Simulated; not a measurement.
Species: Ra27+. Configuration: [Kr] 4d10 4f14 5s1 (the NIST ground configuration).

Method: scalar-relativistic Kohn-Sham, BLYP, spin-polarised, spherical densities, finite nucleus; open shells are filled with parallel spins first (spin-orbit coupling, left out, can overturn this in heavy ions); Fermi nuclear charge, rms radius 5.7211 fm; computed with a radial shooting solver on a logarithmic mesh with Libxc functionals.

Energy parts (eV):
part                       energy
total                  -670784.41
kinetic                 775733.06
electron-nucleus      -1641629.74
Hartree                 206271.58
exchange-correlation    -11159.31

Orbitals (lengths in bohr, moments of r in powers of bohr; <r^-3> diverges for s and p1/2):
| orbital | occ. | eigenvalue (eV) | <r^2> | <r^-3> | <r^4> | <1/r> |
|---|---|---|---|---|---|---|
| 1s up | 1 | -104876.7 | 0.0002963 | - | 2.474e-07 | 113.5 |
| 1s down | 1 | -104876.4 | 0.0002963 | - | 2.474e-07 | 113.5 |
| 2s up | 1 | -19873.25 | 0.004450 | - | 0.00003456 | 26.73 |
| 2s down | 1 | -19873.02 | 0.004450 | - | 0.00003456 | 26.73 |
| 2p up | 3 | -16871.39 | 0.003892 | 39450 | 0.00003016 | 22.84 |
| 2p down | 3 | -16871.16 | 0.003892 | 39450 | 0.00003016 | 22.84 |
| 3s up | 1 | -5461.150 | 0.02846 | - | 0.001220 | 9.897 |
| 3s down | 1 | -5460.917 | 0.02846 | - | 0.001220 | 9.897 |
| 3p up | 3 | -4616.698 | 0.03002 | 9432 | 0.001409 | 8.789 |
| 3p down | 3 | -4616.464 | 0.03002 | 9432 | 0.001409 | 8.789 |
| 3d up | 5 | -3833.594 | 0.02489 | 1091 | 0.001080 | 8.198 |
| 3d down | 5 | -3833.364 | 0.02489 | 1091 | 0.001080 | 8.198 |
| 4s up | 1 | -1856.452 | 0.1314 | - | 0.02459 | 4.330 |
| 4s down | 1 | -1855.997 | 0.1313 | - | 0.02456 | 4.331 |
| 4p up | 3 | -1577.253 | 0.1506 | 2469 | 0.03288 | 3.861 |
| 4p down | 3 | -1576.711 | 0.1505 | 2470 | 0.03280 | 3.863 |
| 4d up | 5 | -1279.338 | 0.1629 | 260.7 | 0.04031 | 3.507 |
| 4d down | 5 | -1278.676 | 0.1626 | 261.1 | 0.04014 | 3.510 |
| 4f up | 7 | -958.1931 | 0.1599 | 58.38 | 0.04387 | 3.188 |
| 4f down | 7 | -957.4685 | 0.1593 | 58.51 | 0.04355 | 3.192 |
| 5s up | 1 | -868.3131 | 0.4928 | - | 0.3288 | 2.122 |
| 5s down | 0 | -865.4010 | 0.4936 | - | 0.3304 | 2.122 |

The highest occupied level is 5s up at -868.31 eV. The electron density at the nucleus is 4.847e+06 e/bohr^3 (large components only). The density falls to 0.001 e/bohr^3 at r = 1.35 bohr.

Cost: the run behind this took 0.24 s on one thread (processor not recorded).
